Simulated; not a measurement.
Program: an electronic-structure code. Geometries: PBE0-D4/def2-TZVP. ΔE: electronic, gas phase. CBS: MP2 limit from def2 TZ/QZ plus the TZ coupled-cluster correction, frozen cores. This one scheme is used for every species. DFT in def2-TZVPP. B3LYP here is the variant with VWN-RPA as its local correlation; programs differ in this. One conformer a species, not always the lowest.

Consider the ligand exchange at the Si–C bond: `Cl[SiH2]/C=C\[Si](Cl)(Cl)Cl` + `C=CS` → `C=CS[Si](Cl)(Cl)Cl` + `C=C[SiH2]Cl`.

```
             level  ΔE (kcal/mol)  difference from CCSD(T)/CBS
            PBE-D4          -13.3                          0.2
         r2SCAN-D4          -13.6                         -0.1
           PBE0-D4          -13.4                          0.1
          B3LYP-D4          -12.8                          0.7
           ωB97X-V          -12.9                          0.6
           ωB97M-V          -13.0                          0.5
            B2PLYP          -13.4                          0.1
               PBE          -13.5                          0.0
            r2SCAN          -13.8                         -0.3
              PBE0          -13.7                         -0.2
             B3LYP          -13.1                          0.4
     HF/def2-TZVPP          -13.3                          0.2
    MP2/def2-TZVPP          -14.0                         -0.5
SCS-MP2/def2-TZVPP          -13.3                          0.2
   CCSD/def2-TZVPP          -12.5                          1.0
CCSD(T)/def2-TZVPP          -12.8                          0.7
     HF/def2-QZVPP          -13.2                          0.3
    MP2/def2-QZVPP          -14.3                         -0.8
SCS-MP2/def2-QZVPP          -13.6                         -0.1
      HF/CBS(def2)          -13.2                          0.3
     MP2/CBS(def2)          -14.7                         -1.2
    CCSD/CBS(def2)          -13.3                          0.2
       CCSD(T)/CBS          -13.5                            0
```

Largest T1 diagnostic among the species: 0.012.

CCSD(T)/CBS has its own doubt, a few kJ/mol and more with outer-core shells, so smaller differences from it don't rank the levels.

Wall-clock times of runs on species here (7 to 12 atoms): PBE-D4/def2-TZVPP single point (4 runs), 0.7 to 6.5 s each on 2 to 4 threads, plus one NVIDIA H100 GPU for 2 of the runs; B3LYP-D4/def2-TZVPP single point (4 runs), 0.9 to 6.5 s each on 2 to 4 threads, plus one NVIDIA H100 GPU for 2 of the runs; MP2/def2-QZVPP single point (3 runs), 4.6 to 30 s each on 2 threads, plus one NVIDIA H100 GPU for 2 of the runs; CCSD(T)/def2-QZVPP single point, 5.6 min on 4 threads. They ran on AMD EPYC 7R13 or Intel Xeon Platinum 8488C (where recorded). Some hosts and some GPUs were shared with other jobs. The program was a development build.
